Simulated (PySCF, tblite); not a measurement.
Isomers of C7H11N2P, one GFN2-xTB conformer each. Single-point energies are computed at PBE0/pcSseg-1 (PySCF, gas phase, no added dispersion term), electronic only.

**Question.** Rank them by PBE0/pcSseg-1 energy, lowest first (kJ/mol).
A. `Cc1cncpc1N(C)C`
B. `Cc1cc(N(C)C)pcn1`
C. `[CH2:1]=[CH:2][c:3]1[p:4][cH:5][n:6][n:7]1[CH:8]([CH3:9])[CH3:10]` with C1–C2–C3–P4 -3°, N6–N7–C8–C9 95°
D. `[CH2:1]=[CH:2][c:3]1[n:4][n:5]([CH:6]([CH3:7])[CH3:8])[cH:9][p:10]1` with C1–C2–C3–N4 180°, N4–N5–C6–C7 118°

**Answer.** B (0.0), A (34.3), D (35.4), C (47.1).

As drawn, the highest has an N–N linkage and a C=C bond outside aromatic rings, which the lowest lacks. Neighbours about 10 kJ/mol apart or less (Cc1cncpc1N(C)C and C=Cc1nn(C(C)C)cp1) can change places with a better method, another conformer or zero-point energy. GFN2-xTB itself gives, in the same order: 0.0, 23.9, 41.5, 44.8. Both levels put the same isomer lowest; measured from each level's own lowest isomer, the values differ by up to 10.4 kJ/mol (Cc1cncpc1N(C)C: 23.9 against 34.3).

**Question.** Which frontier levels, dipoles and rotational constants go with these structures?

**Answer.** 
```tsv
SMILES	HOMO (eV, PBE0/pcSseg-1)	LUMO (eV)	dipole (D)	A, B, C (MHz)
Cc1cc(N(C)C)pcn1	-6.11	-1.13	4.52	1859, 929.0, 626.8
Cc1cncpc1N(C)C	-6.30	-1.39	3.80	1719, 1094, 714.9
C=Cc1nn(C(C)C)cp1	-6.38	-0.91	3.15	2655, 670.7, 605.3
C=Cc1pcnn1C(C)C	-6.37	-1.46	2.90	1660, 1013, 695.9
```

**Question.** What happens when harmonic zero-point energies from GFN2-xTB frequencies are added?

**Answer.** 
```tsv
SMILES	ZPE (kJ/mol)	electronic (kJ/mol)	with ZPE (kJ/mol)
Cc1cc(N(C)C)pcn1	440.1	0.0	0.0
Cc1cncpc1N(C)C	442.7	34.3	37.0
C=Cc1nn(C(C)C)cp1	443.3	35.4	38.6
C=Cc1pcnn1C(C)C	443.8	47.1	50.8
```

The zero-point energies span 3.7 kJ/mol. The order is unchanged.

Run times: 4 of the runs behind this (PBE0/pcSseg-1 NMR shielding; inputs of 21 atoms) took 2.3 to 3.3 min of wall time each, on one thread (processor not recorded).
